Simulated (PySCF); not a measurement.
Species: C₄ClF₃N (doublet state).
Geometry (GFN2-xTB, Å), atoms numbered from 1 in this order:
```xyz
9
C4ClF3N angstrom
N      3.0159    1.5425    0.5841
C      2.1338    0.8692    0.3145
C      1.0617    0.0047   -0.0288
Cl     1.6586   -1.5410   -0.6919
C     -0.1849    0.3013    0.1211
C     -1.5638   -0.1649   -0.0376
F     -2.2164   -0.2145    1.1288
F     -1.6185   -1.4108   -0.5591
F     -2.2728    0.6195   -0.8563
```

The hyperfine couplings belong to this conformer and change with its torsions.

Identity: `N#C/C(Cl)=[C]/C(F)(F)F` [radical].

Computed with UKS B3LYP, pcH-1 on C Cl F N, non-relativistic, mean-field spin-orbit, GIAO in PySCF. Geometry: GFN2-xTB; no solvent, vibrations or thermal averaging. Couplings are sensitive to structure, and on GFN2-xTB geometries they can be far from those on DFT ones. The SCF solution wasn't tested for stability.

Principal values of hyperfine tensors in MHz (contact, dipolar and spin–orbit terms together), for some of the nuclei:

```json
{"atom": "C5", "isotope": "13C", "A1": "199.79", "A2": "227.30", "A3": "429.59", "alike by the symmetry of this geometry": "none"}
{"atom": "F8", "isotope": "19F", "A1": "7.84", "A2": "15.31", "A3": "292.72", "alike by the symmetry of this geometry": "none"}
{"atom": "C3", "isotope": "13C", "A1": "-7.17", "A2": "11.98", "A3": "26.80", "alike by the symmetry of this geometry": "none"}
{"atom": "Cl4", "isotope": "35Cl", "A1": "-17.08", "A2": "-12.37", "A3": "60.20", "alike by the symmetry of this geometry": "none"}
{"atom": "F7", "isotope": "19F", "A1": "-10.56", "A2": "-0.84", "A3": "27.85", "alike by the symmetry of this geometry": "F9"}
{"atom": "C6", "isotope": "13C", "A1": "-2.59", "A2": "-2.08", "A3": "10.43", "alike by the symmetry of this geometry": "none"}
{"atom": "N1", "isotope": "14N", "A1": "-3.44", "A2": "0.42", "A3": "2.32", "alike by the symmetry of this geometry": "none"}
```

Split each tensor into its isotropic and traceless parts, and turn a_iso into mT with g = 2.0021.

a_iso is a third of the trace, T = A − a_iso, and a(mT) = a(MHz)/(g × 13.996). The tensors hold a spin–orbit part: the run splits a_iso into a_FC + a_SO, and T includes its anisotropic share.

```tsv
atom	a_iso (MHz)	a_FC	a_SO	a_iso (mT)	T1	T2	T3
C5	285.56	286.09	-0.53	10.191	-85.77	-58.26	144.03
F8	105.29	104.40	0.89	3.757	-97.45	-89.98	187.43
C3	10.53	10.61	-0.08	0.376	-17.71	1.44	16.27
Cl4	10.25	8.89	1.36	0.366	-27.33	-22.62	49.95
F7	5.48	5.37	0.11	0.196	-16.04	-6.32	22.37
C6	1.92	1.94	-0.02	0.069	-4.51	-4.00	8.51
N1	-0.24	-0.25	0.01	-0.008	-3.21	0.65	2.55
```

What spin density at the nucleus of C3 lies behind its contact coupling (g_N = 1.40482)?

a_FC = 800.24 MHz bohr³ × g_N × ρ(0)/(2S). With a_FC = 10.61 MHz and 2S = 1, ρ(0) = 0.009438 bohr⁻³.

C2 (13C, g_N = 1.40482) isn't in the table. Its spin density at the nucleus is 0.04156 bohr⁻³. What is its contact coupling?

By the same relation, a_FC = 46.7 MHz. Its full tensor has the principal values 43.40, 46.21, 50.49 MHz.

Name the largest traceless tensor T of the table and describe it.

F8: -97.5, -90.0, 187.4 MHz (the dipolar term alone has -97.8, -90.6, 188.4), nearly axial, close to the ratio −1:−1:+2.

In a single crystal, with the field along each principal axis of the tensor of C3 in turn, what first-order splitting does this nucleus give (isotropic g, quadrupole terms neglected)?

2 lines (I = 1/2), spaced by |A_i|/(g × 13.996): 0.26, 0.43, 0.96 mT along the axes of A1, A2 and A3.

Hardware: one thread of an Arm Neoverse V1, shared host. Cost: 64 s wall (grids of density and orbitals included), 0.80 GiB resident at most.
